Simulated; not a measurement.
Results of a calculation; reference values are marked as such.
Fractional charge and spin in the 6s shell of polonium: the spin-up occupation runs from 0 to 1 and the spin-down occupation from 0 to 1; the fullest corner is Po+, [Xe] 4f14 5d10 6p(up 1.5, down 1.5) 6s(up 1, down 1). Level of theory: scalar-relativistic Kohn-Sham, PBE, spin-polarised, spherical densities, finite nucleus; Fermi nuclear charge, rms radius of each element as measured or else 0.836 A^(1/3) + 0.57 fm (a radial shooting solver on a logarithmic mesh with Libxc functionals). Energy (eV) minus the two flat planes that join the four corners (they meet along the diagonal where the two added fractions sum to one electron); zero is where a piecewise linear energy would lie.

down \ up,0,0.25,0.5,0.75,1
0,0.000,-0.968,-1.286,-0.961,0.000
0.25,-0.968,-1.230,-0.852,0.159,-0.904
0.5,-1.286,-0.852,0.211,-0.801,-1.199
0.75,-0.961,0.159,-0.801,-1.149,-0.894
1,0.000,-0.904,-1.199,-0.894,0.000

Corners above the fullest one (they belong to Po2+ and the next ion): (up 1, down 0) 29.694 eV, (up 0, down 1) 29.694 eV, (up 0, down 0) 70.184 eV. With half an added electron in each spin the energy lies 0.211 eV from the planes, and with half an added electron in spin up alone -1.286 eV. The planes are only a guide here: the flat-plane condition holds for ground states with one frontier orbital, while this shell lies below other occupied shells, so the corners above the fullest one are inner-hole states and not the ground states of those ions.

Time and hardware: 15 timed runs behind this took 0.35 to 0.45 s of wall time each (median 0.38 s), on one thread (processor not recorded).
